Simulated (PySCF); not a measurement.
This PySCF input asks for the NMR shieldings of `InChI=1S/C6H6F3P/c7-6(8,9)5-1-3-10-4-2-5/h1-5,10H/p+1`; the geometry comes from GFN2-xTB.

```python
import basis_set_exchange as bse
import numpy as np
from pyscf import gto, dft
from pyscf.prop import nmr

atoms = """
F    -0.766226   -0.436667   -1.586793
C    -1.699819   -0.245099   -0.617294
F    -2.389597   -1.367833   -0.515013
F    -2.505471    0.714592   -1.037558
C    -0.974993    0.125880    0.698273
C    -0.231764    1.406682    0.429193
C     0.942271    1.456118   -0.197943
P     1.760050   -0.067715   -0.636392
C     1.088422   -1.270368    0.497081
C    -0.101694   -1.047614    1.051979
H    -1.749136    0.276738    1.455728
H    -0.730794    2.317143    0.730958
H     1.443489    2.391040   -0.408792
H     1.620851   -0.413214   -1.959743
H     3.115077    0.057977   -0.422448
H     1.687899   -2.135083    0.747242
H    -0.515564   -1.750547    1.761611
"""
names = dict.fromkeys(["F", "C", "P", "H"], "pcSseg-1")
basis = {el: gto.basis.parse(bse.get_basis(n, elements=[el], fmt="nwchem")) for el, n in names.items()}
mol = gto.M(atom=atoms, basis=basis, charge=1, verbose=0)
mf = dft.RKS(mol, xc="PBE0")
mf.grids.level = 2
mf.grids.alignment = dft.numint.BLKSIZE   # the property module wants whole blocks of grid points
mf.conv_tol = 1e-9
mf.kernel()

calc = nmr.RKS(mf)   # GIAO
C = mf.mo_coeff
Co = C[:, mf.mo_occ > 0]
resp = mf.gen_response(singlet=True, hermi=2)
def vind(x):   # induced exchange potential for any number of trial vectors
    d = np.einsum("pi,xij,qj->xpq", C, 2 * x.reshape(-1, C.shape[1], Co.shape[1]), Co, optimize=True)
    return np.einsum("xpq,pi,qj->xij", resp(d - d.transpose(0, 2, 1)), C, Co, optimize=True).ravel()
mo1, _ = nmr.rhf.solve_mo1(calc, with_cphf=vind)
sigma = calc.kernel(mo1)
for i, s in enumerate(sigma):   # ppm
    print("%2d %-2s %9.2f" % (i, mol.atom_pure_symbol(i), np.trace(s) / 3))
```

Problem. What does it print?

Solution. 
```
 0 F     253.30
 1 C      51.18
 2 F     243.45
 3 F     243.17
 4 C     137.08
 5 C      15.91
 6 C      76.29
 7 P     410.19
 8 C      76.39
 9 C      15.93
10 H      26.79
11 H      23.17
12 H      24.97
13 H      25.19
14 H      25.22
15 H      24.98
16 H      23.17
```

These numbers come from an equivalent density-fitted implementation of the same equations, which agrees with the script to about 0.01 ppm for H and up to a few tenths of a ppm for heavy atoms, so last digits may differ.

Problem. Turn these shieldings into chemical shifts. Scale: 19F (σref 170.95) against CFCl3; 13C (σref 186.93), 1H (σref 31.72) vs TMS; 31P (σref 318.38) against H3PO4 (reference shieldings calculated alike).

Solution. Averaging equivalent atoms: F 0/2/3: -75.7; C 5/9: 171.0; C 1: 135.7; C 6/8: 110.6; C 4: 49.8; P 7: -91.8; H 11/16: 8.55; H 12/15: 6.74; H 13: 6.53; H 14: 6.50; H 10: 4.93 ppm. Unscaled 19F shifts against computed CFCl3 carry errors that often reach 10 to 50 ppm. Experimental scales use liquid or dissolved standards, which lie at an offset from isolated H3PO4.

Size and cost of the density-fitted run: 212 basis functions, 2 min wall time (100 s CPU) on 1 thread of an Intel Xeon, shared host; peak memory 0.94 GiB.
